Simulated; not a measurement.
Consider the ligand exchange at the In–C bond: `C[O][InH][CH2]F` + CH₃OH → `C[O][InH][O]C` + `CF`.

Isolated molecules relaxed with PBE0-D4/def2-TZVP; ΔE leaves out vibrations. CCSD(T)/CBS adds triple-zeta CCSD(T) − MP2 to the extrapolated MP2 energy (def2 sets, frozen cores). This one scheme is used for every species. DFT in def2-TZVPP. def2 core potentials past Kr. For In outer-core shells are correlated without core-valence functions, which leaves a few kJ/mol of doubt a bond. Each species was taken in one conformer, which may not be the lowest.

`C[O][InH][CH2]F`:

```xyz
11

C     1.978    0.051    0.007
O     1.191   -0.653   -0.915
In   -0.788   -0.727   -0.967
C    -1.828    0.402    0.581
F    -0.985    0.712    1.639
H     1.401    0.685    0.692
H     2.688    0.696   -0.527
H     2.566   -0.646    0.618
H    -1.332   -1.685   -2.273
H    -2.222    1.337    0.171
H    -2.670   -0.173    0.975
```

CH₃OH:

Z-matrix (Å, degrees):
```
C
O 1 1.409
H 1 1.097 2 112.4
H 1 1.090 2 107.0 3 -118.5
H 1 1.097 2 112.4 3 123.0
H 2 0.959 1 108.5 3 -61.6
```

`C[O][InH][O]C`:

```xyz
12

C    -2.378    0.360    0.503
O    -1.448    1.348    0.878
In    0.478    1.151    0.537
O     0.723   -0.577   -0.401
C     1.958   -1.083   -0.824
H    -2.821   -0.100    1.395
H    -1.944   -0.440   -0.108
H    -3.189    0.823   -0.072
H     1.703    2.243    0.946
H     2.167   -2.040   -0.329
H     2.810   -0.418   -0.620
H     1.942   -1.266   -1.906
```

`CF`:

Z-matrix (Å, degrees):
```
C
F 1 1.376
H 1 1.092 2 109.1
H 1 1.092 2 109.1 3 -120.0
H 1 1.092 2 109.1 3 120.0
```

| level | ΔE (kJ/mol) | difference from CCSD(T)/CBS |
| --- | --- | --- |
| BHLYP-D4 | -67.9 | 2.0 |
| ωB97M-V | -61.4 | 8.5 |
| PBE-QIDH | -65.0 | 4.9 |
| BLYP | -63.6 | 6.3 |
| r2SCAN0 | -64.0 | 5.9 |
| CAM-B3LYP | -66.0 | 3.9 |
| RPA@PBE/def2-TZVPP | -65.5 | 4.4 |
| HF/def2-SVP | -74.2 | -4.3 |
| MP2/def2-SVP | -77.7 | -7.8 |
| HF/CBS(def2) | -76.9 | -7.0 |
| CCSD(T)/CBS | -69.9 | 0 |

Q: What do rigid-rotor, harmonic-oscillator terms from PBE0-D4/def2-TZVP frequencies (298.15 K, 1 bar) make of the CCSD(T)/CBS value? (Estimate.)

A: The calculation gave: ΔZPE = +0.1 kJ/mol, ΔH = -69.2 kJ/mol, ΔS = -5 J/(mol·K), ΔG = -67.8 kJ/mol. Modes under 50 cm⁻¹ make the entropy rough.

Largest T1 diagnostic among the species: 0.017.

From BLYP to BHLYP (50 % exact exchange), in def2-TZVPP and without D4, ΔE moves by −3.6 kJ/mol. Leaving LDA and LC-ωPBE aside and taking each functional with its dispersion term where it has one, the values, not all of them listed here, spread over 12.1 kJ/mol, from B97M-V to PBE-D4. LDA lies +3.6 kJ/mol from PBE without D4.

CCSD(T)/CBS has its own doubt, a few kJ/mol and more with outer-core shells, so smaller differences from it don't rank the levels.

Wall times of runs on species here (5 to 12 atoms): PBE-D4/def2-TZVPP single point (4 runs), 0.7 to 3.1 s each; BHLYP-D4/def2-TZVPP single point (4 runs), 0.6 to 3.9 s each; CCSD(T)/def2-SVP single point (4 runs), 0.25 to 13 s each; B97M-V/def2-TZVPP single point (4 runs), 2.6 to 11 s each; PBE0-D4/def2-TZVP relaxation (4 runs), 4.2 s to 2.6 min each; CCSD(T)/def2-TZVPP single point (4 runs), 1.5 s to 6.9 min each. They ran on 2 to 4 threads of Arm Neoverse V1 or Intel Xeon Platinum 8581C (where recorded). Some hosts were shared, so the times are rough. The program was a development build.
